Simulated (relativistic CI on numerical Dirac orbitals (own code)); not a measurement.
Calculated at this level of theory: Dirac-Coulomb-Breit CI, orbitals from a KLI potential per configuration, model QED (radiative potential, 1s self-energy scaled to tabulated hydrogen-like ionisation energies), unscaled Slater integrals (own radial code, finite nucleus).

The strongest absorption lines from the ground level of an ion, among the configurations computed and to levels below about 36200 eV (vacuum wavelength in nm, gf): 0.03523 (0.057), 0.03621 (0.061), 0.03670 (4.3e-05), 0.04419 (0.16), 0.04769 (0.00051), 0.04814 (0.27), 0.15199 (0.51), 3.4820 (0.0059).

Task: Which ion is it?
A. Cn108+
B. Ra84+
C. Rf102+
D. Rf100+

Result: D. Rf100+ has 4 electrons and the ground level 2s2 1S_0; the strongest line goes to 2s.2p 1P°_1. The pattern of lines fixes the number of electrons, and along that sequence the line energies rise steadily with the charge (about as its square where n changes within one kind of shell, about linearly where n is kept but much faster in heavy ions where fine structure, which grows about as Z⁴, sets the gap, and irregularly where shells cross), which fixes Z. Configurations outside the model, such as inner-shell arrays, can give stronger lines. At this charge energies of transitions that change n are usually good to better than 1 %, and those within a shell (Δn = 0) to a few per cent.

LS names give the leading component of a level, which can be under half, so a name can repeat, a term be missing and a line seem to break the LS rules.

The run behind this took 1.1 s (wall time) on one thread (processor not recorded).
